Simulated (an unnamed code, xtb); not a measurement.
# Isomers of C2H7NaSi in order of energy

5 gas-phase structures of C2H7NaSi, found in a search over its isomers (lower ones may exist). Each was relaxed with GFN2-xTB; where two conformers were screened, the lower at r2SCAN-D4/def2-SVP is listed:

A. `C[SiH](C)[Na]`, a singlet
B. `C[C@H]([Na])[SiH3]`, a singlet
C. `CC[SiH2][Na]`, a singlet
D. a singlet given by its coordinates
E. `[Na][CH2]C[SiH3]`, a singlet

D (Å):

```
atom    x (Å)    y (Å)    z (Å)
   C   0.1073  -1.2415   0.8992
   C  -1.7723   0.4960  -0.7182
  Na   0.2725   1.5852  -1.1028
  Si  -1.6031  -0.4072   0.8795
   H   0.2747  -1.8099  -0.0125
   H   0.1956  -1.9297   1.7317
   H   0.9104  -0.5107   0.9958
   H  -1.6261   0.5606   2.0049
   H  -2.5469  -1.4887   1.2428
   H  -2.6399   1.1552  -0.7077
   H  -1.9067  -0.1985  -1.5511
```

Close contacts (Å): C1–Si4 1.90, C2–Na3 2.35, C2–Si4 1.84, Na3–Si4 3.38, C1–H5 1.09, C1–H6 1.08, C1–H7 1.09, C2–H10 1.09, C2–H11 1.09, Si4–H8 1.48, Si4–H9 1.48.

Make a reasoned guess at their ranking by r2SCAN-D4/def2-SVP single-point energy.

Calculated order at r2SCAN-D4/def2-SVP: A (0.000), D (0.296), C (0.319), B (0.913), E (1.200) eV. Less than 1 kcal/mol parts D and C, so the order within that pair means little.

Energies above the lowest of each column, in eV; the last columns are at B3LYP/6-31G* geometries and were run for some of them only (a dash: not run or not comparable):

```tsv
structure	GFN2-xTB	HF/STO-3G	r2SCAN-D4/def2-SVP	B3LYP/6-31G*	CCSD(T)/def2-SVP + ΔMP2/def2-TZVPP
A	0.074	0.000	0.000	0.000	0.000
D	0.597	0.515	0.296	0.415	0.254
C	0.000	0.474	0.319	0.289	0.351
B	0.617	1.152	0.913	–	–
E	0.902	1.170	1.200	–	–
```

CCSD(T)/def2-SVP + ΔMP2/def2-TZVPP puts A lowest of those it was run on; GFN2-xTB picks C. Flexible structures stand in one conformer each, not always the lowest. Frequencies (B3LYP/6-31G*) were run for A, C, D alone. The ΔMP2 step shifts differences by up to 0.221 eV, which makes them less sure. ΔMP2 is the change of the MP2 energy from the smaller to the larger basis.

Over these structures GFN2-xTB departs from r2SCAN-D4/def2-SVP by 0.236 eV on average once a common shift is removed. The r2SCAN-D4/def2-SVP energy: about 4.5 s on a shared host (unnamed code, xtb 6.7.1 (Pople sets with spherical d functions)).

Hardware used for the timed runs behind this: one thread of Arm Neoverse V2. The machines were shared with other jobs. The unnamed code was a development build.
